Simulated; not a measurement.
Molecule: methyl (Z)-3-fluoroprop-2-enoate, C4H5FO2 (charge 0, singlet). 
Coordinates optimised at B3LYP-D3(BJ)/def2-TZVP:
SMILES: C(/F)=C/C(=O)OC
```xyz
12

C     -2.2777    -0.3477    -0.4841
O     -0.8545    -0.1627    -0.4673
C     -0.3126     0.0437     0.7441
O     -0.9522     0.0770     1.7690
C      1.1498     0.2288     0.7162
C      1.9767     0.2180    -0.3228
F      1.6079     0.0278    -1.5875
H     -2.5372    -0.4989    -1.5278
H     -2.7811     0.5323    -0.0855
H     -2.5561    -1.2162     0.1117
H      1.5933     0.3954     1.6873
H      3.0458     0.3658    -0.2322
```

Basis-set convergence of Hartree-Fock and MP2 correlation energies (hartree) with the program. Cores are frozen in the correlated levels unless marked. No spin-orbit coupling. Non-relativistic.

```json
[
 {"basis": "aug-cc-pVDZ", "functions": "206", "E(HF)": "-403.57903", "E(corr, MP2)": "-1.13474"},
 {"basis": "aug-cc-pVTZ", "functions": "437", "E(HF)": "[?]", "E(corr, MP2)": "[?]"}
]
```

Q: Fill in the missing entries.

A: 
- aug-cc-pVTZ, E(HF): -403.68170
- aug-cc-pVTZ, E(corr, MP2): -1.37966
